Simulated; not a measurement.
## A basis-limit estimate, worked out

An elementary step of CH5AlCl2O, closed shell (CH₃AlCl₂O ([CH3][O][Al]([Cl])[Cl]) + H₂ → AlHCl₂ ([Cl][AlH][Cl]) + CH₄O ([CH3][OH]) (still joined by a long Al–O bond); Al–O, H–H broken or loosened, Al–H, O–H formed or tightened). “Start” and “end” are the PBE0-D4/def2-TZVP structures reached by relaxing down either side of its saddle point, with the molecules still in contact.

Basis: def2-TZVPP and def2-QZVPP; cores frozen in the correlated methods.

Energies in eV:

| quantity | end | start |
| --- | --- | --- |
| Hartree–Fock, triple zeta (X = 3) | -34743.95002 | -34743.82239 |
| Hartree–Fock, quadruple zeta (X = 4) | -34744.99707 | -34744.88051 |
| MP2 correlation, X = 3 | -24.01026 | -24.15193 |
| MP2 correlation, X = 4 | -26.14009 | -26.27592 |
| CCSD(T) correlation, X = 3 | -26.51815 | -26.60184 |

Question: Work out the step energy at the basis limit: extrapolate Hartree–Fock as E(X) = E∞ + A exp(−7.88 √X) and the MP2 correlation as E(X) = E∞ + B X^−2.97 (the exponents that Neese and Valeev fitted for def2-TZVPP and QZVPP), then add CCSD(T) − MP2 in triple zeta.

Answer: Each step is linear, so take the differences first (end − start): Hartree–Fock -0.12763 (X = 3) and -0.11656 (X = 4); MP2 correlation 0.14167 and 0.13583; CCSD(T) correlation 0.08369.
Two points give E∞ = E(4) + w [E(4) − E(3)], with w = 1/(exp(7.88 (2 − √3)) − 1) = 0.1377 for Hartree–Fock and w = 1/((4/3)^2.97 − 1) = 0.7407 for the correlation.
Hartree–Fock: -0.11656 + 0.1377 × 0.01107 = -0.1150 eV.
MP2 correlation: 0.13583 + 0.7407 × (-0.00584) = 0.1315 eV.
CCSD(T) − MP2: 0.08369 − 0.14167 = -0.0580 eV.
Sum: -0.1150 + 0.1315 + (-0.0580) = -0.0415 eV, or -0.96 kcal/mol. Plain CCSD(T) in triple zeta gives -0.0439 eV, so the larger basis shifts the result by 0.0024 eV.

No T1 diagnostic of these runs exceeds 0.011.

Labels in which every atom is bracketed show which atoms are joined, not bond orders.

For scale, one of the runs: CCSD(T)/def2-TZVPP, 258 basis functions, launched by `dft run in.yaml --threads 8 --pin off --events-out ev --progress --plain --max-ram 19148MiB`. Hardware: 8 CPU threads of an AMD EPYC 7R43, shared host. Wall time 76 s; peak host memory 5.6 GiB.
